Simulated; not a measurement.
Program: an electronic-structure code. Geometries: PBE0-D4/def2-TZVP. ΔE: electronic, gas phase. CCSD(T)/CBS adds triple-zeta CCSD(T) − MP2 to the extrapolated MP2 energy (def2 sets, frozen cores). Each species was taken in one conformer, which may not be the lowest.

Consider the formal exchange of groups at a C–C bond: `CC(C)N` + `CCCCCC(C)C` → `CCCCCC(C)(C)C` + `CCN`.

```csv
species,HF/CBS(def2) energy (Eh)
`CC(C)N`,-173.37063
`CCCCCC(C)C`,-313.56727
`CCCCCC(C)(C)C`,-352.61329
`CCN`,-134.31657
```

Work out ΔE.

ΔE = (-352.61329) + (-134.31657) − (-173.37063) − (-313.56727) = 0.00804 Eh = +21.1 kJ/mol. CCSD(T)/CBS gives +8.1 kJ/mol.

Largest T1 diagnostic among the species: 0.009.

In def2-TZVPP, CCSD(T) changes the Hartree–Fock value by −14.1 kJ/mol (the triples alone add −2.1 kJ/mol) and MP2 changes it by −15.9 kJ/mol. The D4 term adds −8.2 kJ/mol with B3LYP and −5.0 kJ/mol with PBE0; it sums over pairs of atoms, weighted by their polarisabilities, and B3LYP, whose exchange is more repulsive, gets the larger term.

B3LYP here is the variant with VWN-RPA as its local correlation; programs differ in this.

Wall-clock times of runs on species here: PBE0-D4/def2-TZVP vibrational analysis (2 runs), 47 s to 1.7 min each. They ran on 2 to 4 threads of Arm Neoverse V2 (where recorded). Some shared hosts; development build.
